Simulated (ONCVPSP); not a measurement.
## Logarithmic derivatives: Lr, ONCV

ONCVPSP 4.0.1 input, shortened (lines: element, Z, core and valence counts, functional; n l f; lmax; l rc ep ncon nbas qcut; lloc lpopt rc5 dvloc0; l nproj debl; icmod fcfact rcfact), PBE, non-relativistic:

```
  Lr 103.00   13    5        4      upf
    1    0    2.00
    2    0    2.00
    2    1    6.00
    3    0    2.00
    3    1    6.00
    3    2   10.00
    4    0    2.00
    4    1    6.00
    4    2   10.00
    4    3   14.00
    5    0    2.00
    5    1    6.00
    5    2   10.00
    5    3   14.00
    6    0    2.00
    6    1    6.00
    7    0    2.00
    7    1    1.00
    3
    0    2.10    0.00    3    6    6.10
    1    2.55    0.00    4    7    4.70
    2    2.70    0.02    3    7    3.50
    3    0.90    0.00    3    7   13.60
    4    5    0.70    3.00
    0    2    2.50
    1    2    4.00
    2    1    4.00
    3    2    3.20
    3    3.50    1.45
```

In the d channel the program set the typed energies aside and used -0.204 Ha.

The phase is arctan(r·R′/R) of the radial function R(r), unwrapped; energies in Ha, scanned from -3 to 5 Ha. A pole is an energy at which the radial function vanishes at the test radius. The pseudo phase is shifted by a multiple of π to meet the all-electron one at the reference energy, and phase errors are pseudo minus all-electron; the curves can meet again beyond the range given. Levels narrower than the energy grid can be missing from the lists of poles.

For each channel, where are the poles, and over which energies does the pseudopotential scatter like the atom?

```tsv
channel	radius (bohr)	reference energy (Ha)	poles, all-electron	poles, pseudo	unbroken range about the reference energy with phases within 0.05 rad	phase error 1 Ha above the reference energy (rad)
s	2.13	-0.18	-1.35, 4.97	-1.35, 4.88	the whole range	-0.000
p	2.58	-0.08	-0.92, 3.02	-0.92, 2.59, 3.93	below 2.6	-0.009
d	2.74	-0.20	0.25, 3.70	0.26, 3.87	below 1.1	+0.017
f	0.91	-0.96	4.82	4.82	the whole range	-0.000
```

Note: ghosts flagged at negative energy: s at -1158.6 eV, s at -120.2 eV, p at -544.3 eV, d at -278.5 eV (a further GHOST(-) flag falls on a real empty level of the atom); no localised positive-energy state flagged. A true bound ghost makes a file unfit for plane-wave use.

Phases in the d channel:

```tsv
E (Ha)	all-electron	pseudo
-2.98	1.386	1.386
-2.54	1.365	1.365
-2.10	1.335	1.336
-1.66	1.289	1.289
-1.22	1.199	1.200
-0.78	0.937	0.940
-0.34	-0.674	-0.673
0.10	-1.486	-1.484
0.54	-1.693	-1.685
0.98	-1.909	-1.876
1.42	-2.664	-2.405
1.86	-4.161	-3.955
2.30	-4.485	-4.422
2.74	-4.597	-4.563
3.18	-4.660	-4.636
3.62	-4.705	-4.686
4.06	-4.745	-4.732
4.50	-4.790	-4.792
4.94	-4.853	-4.941
```

Cost: the ONCVPSP run behind this took 4.9 s of wall time on one thread (processor not recorded).
